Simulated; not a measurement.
Mn tetrapyrazinoporphyrazine (C24H8MnN16), relaxed as a quartet with UKS PBE-D4/def2-SVP, starting from the force-field geometry. Force threshold 0.03 eV/Å.

Single mean-field runs in def2-SVP are fitted with def2-universal-jkfit. The charge 0 quartet is spin-contaminated (final ⟨S²⟩ up to 4.07, 3.75 for a pure state).

Start:

Cartesian coordinates in Å:
```
C -3.624 4.326 3.603
C -2.679 4.060 4.638
N -1.654 3.145 4.375
C -1.548 2.523 3.128
C -2.466 2.806 2.106
N -3.519 3.713 2.361
C -2.129 2.065 0.965
N -2.810 2.064 -0.255
C -2.459 1.333 -1.386
N -1.370 0.401 -1.489
C -1.393 -0.109 -2.807
N -0.474 -1.041 -3.305
C 0.611 -1.600 -2.607
N 0.995 -1.292 -1.284
C 2.142 -2.078 -0.976
N 2.810 -2.050 0.239
C 2.485 -1.305 1.406
N 1.394 -0.420 1.500
C 1.400 0.142 2.794
N 0.463 1.037 3.296
C -0.627 1.594 2.610
N -0.994 1.301 1.288
C 2.510 -0.441 3.472
N 2.947 -0.231 4.792
C 4.093 -0.929 5.232
C 4.777 -1.805 4.358
N 4.275 -2.000 3.057
C 3.145 -1.308 2.627
C 2.473 -2.819 -2.105
N 3.500 -3.714 -2.349
C 3.615 -4.334 -3.623
C 2.698 -4.049 -4.611
N 1.655 -3.151 -4.370
C 1.554 -2.536 -3.123
C -2.487 0.442 -3.482
N -2.977 0.243 -4.800
C -4.095 0.933 -5.249
C -4.763 1.794 -4.347
N -4.294 1.993 -3.063
C -3.161 1.319 -2.626
H -4.422 5.029 3.798
H -2.789 4.523 5.582
H 4.453 -0.795 6.236
H 5.641 -2.340 4.699
H 4.423 -5.032 -3.811
H 2.767 -4.511 -5.567
H -4.460 0.768 -6.241
H -5.632 2.343 -4.705
Mn 0.001 -0.007 0.017
```

Estimate the energy that the relaxation releases and the steps that it takes.

487.4 kJ/mol, in 7 steps; 46 s on 4 threads of AMD EPYC 7R13 on a shared host and a share (37 GiB) of an NVIDIA H100 80GB HBM3. No frequencies were taken in this run, so the end may be a saddle point.

Does the start keep its bonding and symmetry?

By distances, no bond broke or formed. The bond that changes most is N10–Mn49, from 2.08 to 1.94 Å (atoms count from 1). Point group D4h at the start, D4h at the end, both within 0.05 Å; within 0.015 Å the end is C2v.

Predict the relaxed structure.


```xyz
49

C    -3.508    4.169    3.439
C    -2.560    3.876    4.465
N    -1.544    3.024    4.305
C    -1.504    2.470    3.081
C    -2.446    2.762    2.062
N    -3.469    3.619    2.222
C    -2.069    1.976    0.900
N    -2.728    1.996   -0.250
C    -2.375    1.281   -1.292
N    -1.292    0.398   -1.398
C    -1.301   -0.145   -2.689
N    -0.462   -1.013   -3.202
C     0.561   -1.516   -2.525
N     0.929   -1.238   -1.212
C     2.066   -1.980   -0.898
N     2.727   -1.997    0.250
C     2.376   -1.280    1.292
N     1.290   -0.400    1.399
C     1.301    0.143    2.690
N     0.460    1.010    3.204
C    -0.565    1.510    2.528
N    -0.933    1.234    1.214
C     2.436   -0.411    3.433
N     2.826   -0.173    4.691
C     3.922   -0.864    5.043
C     4.596   -1.754    4.168
N     4.198   -1.988    2.907
C     3.105   -1.297    2.563
C     2.442   -2.767   -2.059
N     3.465   -3.624   -2.221
C     3.504   -4.174   -3.438
C     2.556   -3.881   -4.463
N     1.539   -3.030   -4.302
C     1.499   -2.477   -3.078
C    -2.434    0.414   -3.435
N    -2.821    0.179   -4.693
C    -3.915    0.873   -5.047
C    -4.587    1.764   -4.172
N    -4.191    1.996   -2.910
C    -3.102    1.301   -2.565
H    -4.325    4.885    3.642
H    -2.655    4.369    5.449
H     4.300   -0.715    6.070
H     5.493   -2.292    4.519
H     4.321   -4.889   -3.640
H     2.649   -4.373   -5.447
H    -4.291    0.726   -6.075
H    -5.482    2.306   -4.525
Mn   -0.001   -0.002    0.001
```
Bond lengths: 32 × C–N 1.31 to 1.40 Å; 16 × C–C 1.41 to 1.47 Å; 4 × Mn–N 1.94 to 1.97 Å; 8 × C–H 1.10 Å.
